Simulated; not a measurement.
`C[Si](C)(F)F` → fluoromethane + `C[Si]F` at 700 K and 1 bar (silylene formation by 1,1-elimination).

Program: an electronic-structure code. Geometries: PBE0-D4/def2-TZVP. ΔE: electronic, gas phase. CCSD(T)/CBS is the MP2 limit (def2-TZVPP, def2-QZVPP) plus CCSD(T) − MP2 in def2-TZVPP, frozen cores. This one scheme is used for every species.

```json
{"species": "`C[Si](C)(F)F`", "CCSD(T)/CBS energy (Eh)": "-568.55831", "H − E (kJ/mol)": "289.7", "S (J/(mol·K))": "459.0"}
{"species": "`CF`", "CCSD(T)/CBS energy (Eh)": "-139.63461", "H − E (kJ/mol)": "133.6", "S (J/(mol·K))": "263.9"}
{"species": "`C[Si]F`", "CCSD(T)/CBS energy (Eh)": "-428.74649", "H − E (kJ/mol)": "145.4", "S (J/(mol·K))": "354.0"}
```

H − E and S are ideal-gas, rigid-rotor, harmonic terms from PBE0-D4/def2-TZVP. 1 Eh = 2625.50 kJ/mol, R = 8.31446 J/(mol·K).

Problem. By hand: ΔE, ΔH, ΔS and ΔG.

Solution. ΔE = (-139.63461) + (-428.74649) − (-568.55831) = 0.17721 Eh = 465.3 kJ/mol. Δ(H − E) = 133.6 + 145.4 − 289.7 = -10.7, so ΔH = 454.6 kJ/mol. ΔS = 263.9 + 354.0 − 459.0 = 158.9 J/(mol·K). ΔG = 454.6 − 700 × (158.9)/1000 = 343.4 kJ/mol.

Problem. By hand: the equilibrium constant, and the temperature at which ΔG would vanish if ΔH and ΔS stayed fixed.

Solution. log₁₀ K = −ΔG/(RT ln 10) = -25.6. ΔG = 0 at ΔH/ΔS = 2861 K, far beyond where these terms or the molecules hold.

The number of gas molecules changes by +1, which sets the sign of ΔS. A doubt of 5 kJ/mol in ΔE shifts log₁₀ K by 0.4 here. These are equilibria of isolated gas molecules and say nothing of rates. Largest T1 diagnostic: 0.014 (customary marks: 0.02 for closed shells, 0.045 for open ones).

Wall times of runs on species here (5 to 11 atoms): PBE0-D4/def2-TZVPP single point (3 runs), 0.55 to 2.6 s each on 2 to 4 threads; CCSD(T)/def2-TZVPP single point (3 runs), 1.5 s to 2.7 min each on 2 to 4 threads; MP2/def2-QZVPP single point, 18 s on 4 threads; CCSD(T)/def2-QZVPP single point (2 runs), 16 s to 2 min each on 2 to 4 threads. They ran on Arm Neoverse N1 or Arm Neoverse V2 (where recorded). Some hosts were shared, so the times are rough. The program was a development build.
